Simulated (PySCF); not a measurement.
# How methods differ on the ionisation energy of Fm⁸⁵⁺

Fm⁸⁵⁺ [Ne] 3s2 3p3 (4S) → Fm⁸⁶⁺ [Ne] 3s2 3p2 (3P), as a difference of total energies. Calculation: PySCF 2.14, in an even-tempered Gaussian basis (16 s from 33 bohr⁻², ratio 2.5; 10 p from 43 bohr⁻², ratio 2.5; 4 d from 160 bohr⁻², ratio 2.7; 4 f from 240 bohr⁻², ratio 2.7); the non-relativistic Hamiltonian (point nucleus). Correlated levels: outer shells: 1s2 frozen; virtual orbitals above 40 to 60 times the deepest correlated orbital energy dropped. The calculations carry no spin-orbit coupling.

```csv
method,ionisation energy (eV)
UHF,12013.6
MP2 (outer shells),12013.2
SCS-MP2 (outer shells),12012.7
CCSD (outer shells),12012.2
CCSD(T) (outer shells),12012.2
```

Spin-orbit coupling is strong in these open shells (close to jj coupling). The scalar numbers leave it out and a first-order estimate fails, so it can dominate the gap to the real levels.

The ground level that NIST lists for one species does not belong to the high-spin term computed here, so part of any gap is the choice of state.

All relativistic terms are absent from these numbers, so their closeness to the reference says little about the methods.

For comparison: 12390 ± 220 eV (theoretical estimate listed by NIST; NIST Atomic Spectra Database, ionization energies).
